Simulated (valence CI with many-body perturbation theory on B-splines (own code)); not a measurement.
Og⁸⁵⁺: calculated level list

Level of theory: valence CI with perturbative core correlation (CI+MBPT): five valence electrons over a frozen Dirac-Fock core [Ar] 3d10, a basis of 11 s, 11 p, 10 d, 8 f, 5 g, 2 h functions for each j, with the one-electron correlation potential Σ1, the two-electron term Σ2, the three-electron term Σ3, Breit, model QED; selected CI, second order for the rest, scaled by the run's own slope (own B-spline code, finite nucleus).

The last digits are not significant, and no measured levels were compared; by estimate large intervals hold to a few tenths of a per cent, small ones and those within an open d or f shell to about a per cent. Among the levels kept, up to 2300 cm⁻¹ of a level comes from second order outside the variational space, and about a tenth of that is noise between levels of different J, which matters for small intervals. The start configuration was taken from a lighter ion of the sequence.

Levels 46 to 90 of 143, with energies above the lowest level, (4s^2 4p1/2^2 4p3/2) J=3/2. "Leading %" is the weight of the configuration and term that name the level; weights of strongly mixed levels are sums over their largest components and can fall short. In the jj column 3d3/2^4 stands for four electrons in 3d with j = 3/2. Lifetimes count E1, E2, E3, M1 and M2 decay at the calculated energies, and are blank where another channel may lead or the interval is too uncertain; long ones can be off by a factor of two.

```
No.  Configuration  Term     J  E (eV)  Leading %  Lifetime       g                      Leading jj
 46     4s2 4p 4d2   4G°   7/2  2172.7         40    659 fs   0.995   4s^2 4p1/2 4d3/2 4d5/2 (79 %)
 47     4s2 4p 4d2   2H°   9/2  2175.9         41   1.88 ps   0.986   4s^2 4p1/2 4d3/2 4d5/2 (70 %)
 48     4s2 4p 4d2   4F°   5/2  2176.3         18    232 fs   1.019   4s^2 4p1/2 4d3/2 4d5/2 (82 %)
 49     4s 4p2 4d2    4F   5/2  2182.2         22   2.50 ps   1.034       4s 4p1/2^2 4d3/2^2 (99 %)
 50     4s2 4p 4d2   4D°   3/2  2183.0         38    240 fs   1.115   4s^2 4p1/2 4d3/2 4d5/2 (93 %)
 51     4s2 4p 4d2   4P°   1/2  2186.3         49    281 fs   1.769   4s^2 4p1/2 4d3/2 4d5/2 (99 %)
 52     4s 4p2 4d2    4P   1/2  2196.6         42   1.27 ps   2.082       4s 4p1/2^2 4d3/2^2 (99 %)
 53     4s2 4p2 5s    4P   1/2  2198.6         45   8.42 fs   1.991          4s^2 4p1/2^2 5s (99 %)
 54     4s2 4p2 4f   2G°   7/2  2198.8         49    270 fs   0.936   4s^2 4p1/2 4p3/2 4f5/2 (82 %)
 55     4s2 4p2 4f   4G°   5/2  2199.1         39    299 fs   0.904   4s^2 4p1/2 4p3/2 4f5/2 (82 %)
 56     4s2 4p2 4f   4F°   3/2  2201.2         70    338 fs   0.558   4s^2 4p1/2 4p3/2 4f5/2 (96 %)
 57     4s2 4p2 4f   2F°   7/2  2202.0         19   19.6 fs   1.074   4s^2 4p1/2 4p3/2 4f5/2 (54 %)
 58     4s2 4p2 4f   2F°   5/2  2204.6         38   28.9 fs   1.021   4s^2 4p1/2 4p3/2 4f5/2 (66 %)
 59     4s2 4p2 4f   2D°   3/2  2216.8         45   51.1 fs   0.984   4s^2 4p1/2 4p3/2 4f5/2 (81 %)
 60     4s2 4p2 4f   2H°   9/2  2218.9         39    189 fs   1.001   4s^2 4p1/2 4p3/2 4f5/2 (69 %)
 61     4s2 4p2 4f   2P°   1/2  2222.3         65    446 fs   0.431   4s^2 4p1/2 4p3/2 4f5/2 (99 %)
 62     4s2 4p2 4f   2F°   5/2  2223.7         17   13.2 fs   1.097   4s^2 4p1/2 4d3/2 4d5/2 (62 %)
 63     4s2 4p 4d2   2P°   3/2  2226.0         23   10.9 fs   1.275   4s^2 4p1/2 4d3/2 4d5/2 (80 %)
 64     4s2 4p 4d2   2F°   7/2  2235.8         22   17.6 fs   1.105   4s^2 4p1/2 4d3/2 4d5/2 (53 %)
 65     4s2 4p2 4f   4F°   9/2  2271.8         46    846 fs   1.224   4s^2 4p1/2 4p3/2 4f7/2 (99 %)
 66     4s2 4p2 4f   2G°   7/2  2274.4         41    389 fs   1.133   4s^2 4p1/2 4p3/2 4f7/2 (94 %)
 67     4s2 4p2 4f   2D°   5/2  2275.7         48    894 fs   1.191   4s^2 4p1/2 4p3/2 4f7/2 (99 %)
 68     4s2 4p2 4f   2H°  11/2  2279.4         66    990 fs   1.137  4s^2 4p1/2 4p3/2 4f7/2 (100 %)
 69     4s2 4p2 4f   2F°   7/2  2279.9         72    930 fs   1.137   4s^2 4p1/2 4p3/2 4f7/2 (97 %)
 70     4s2 4p2 4f   2G°   9/2  2281.5         71   1.07 ps   1.109   4s^2 4p1/2 4p3/2 4f7/2 (96 %)
 71     4s2 4p2 4f   2F°   5/2  2291.9         50    562 fs   0.975   4s^2 4p1/2 4p3/2 4f7/2 (98 %)
 72     4s2 4p2 4f   2P°   3/2  2293.9         54    794 fs   1.114   4s^2 4p1/2 4p3/2 4f7/2 (98 %)
 73     4s2 4p2 5p   2P°   1/2  2309.7         48   15.8 fs   0.651      4s^2 4p1/2^2 5p1/2 (100 %)
 74     4s 4p2 4d2    4F   7/2  2397.6         20    638 fs   1.151   4s 4p1/2^2 4d3/2 4d5/2 (78 %)
 75     4s 4p2 4d2    4F   5/2  2400.8         15    400 fs   1.157   4s 4p1/2^2 4d3/2 4d5/2 (83 %)
 76     4s 4p2 4d2    2G   9/2  2402.7         16   2.03 ps   1.139   4s 4p1/2^2 4d3/2 4d5/2 (64 %)
 77     4s 4p2 4d2    4P   3/2  2407.6         26    335 fs   1.466   4s 4p1/2^2 4d3/2 4d5/2 (93 %)
 78     4s 4p2 4d2    2G   7/2  2414.0         14    134 fs   0.973   4s 4p1/2^2 4d3/2 4d5/2 (75 %)
 79     4s 4p2 4d2    2F   5/2  2419.3         14    150 fs   1.091   4s 4p1/2^2 4d3/2 4d5/2 (81 %)
 80     4s2 4p 4d2   4D°   7/2  2419.8         40    139 fs   1.237       4s^2 4p1/2 4d5/2^2 (97 %)
 81      4s 4p3 4f    4F   3/2  2420.1         18    300 fs   1.042   4s 4p1/2^2 4p3/2 4f5/2 (57 %)
 82     4s2 4p 4d2   2G°   9/2  2423.6         37    158 fs   1.119       4s^2 4p1/2 4d5/2^2 (98 %)
 83      4s 4p3 4f    4F   5/2  2423.9         17    260 fs   1.022   4s 4p1/2^2 4p3/2 4f5/2 (73 %)
 84      4s 4p3 4f    4F   7/2  2423.9         17    170 fs   1.121   4s 4p1/2^2 4p3/2 4f5/2 (79 %)
 85     4s2 4p 4d2   2P°   3/2  2425.8         30    147 fs   1.296       4s^2 4p1/2 4d5/2^2 (98 %)
 86      4s 4p3 4f    4D   1/2  2426.8         60    390 fs  -0.023   4s 4p1/2^2 4p3/2 4f5/2 (99 %)
 87     4s2 4p 4d2   2F°   5/2  2428.0         39    157 fs   1.077       4s^2 4p1/2 4d5/2^2 (99 %)
 88      4s 4p3 4f    4D   3/2  2431.5         16    273 fs   1.027   4s 4p1/2^2 4d3/2 4d5/2 (59 %)
 89     4s 4p2 4d2    2P   1/2  2432.6         34    292 fs   1.286   4s 4p1/2^2 4d3/2 4d5/2 (99 %)
 90      4s 4p3 4f    4G   9/2  2441.9         16    188 fs   1.159   4s 4p1/2^2 4p3/2 4f5/2 (62 %)
```

Where two levels of one J and parity lie close, their mixing, g and order are uncertain.

A run of the calculation behind this needed 4.3 min of wall time on one thread of Arm Neoverse V1. The host was shared with other jobs.
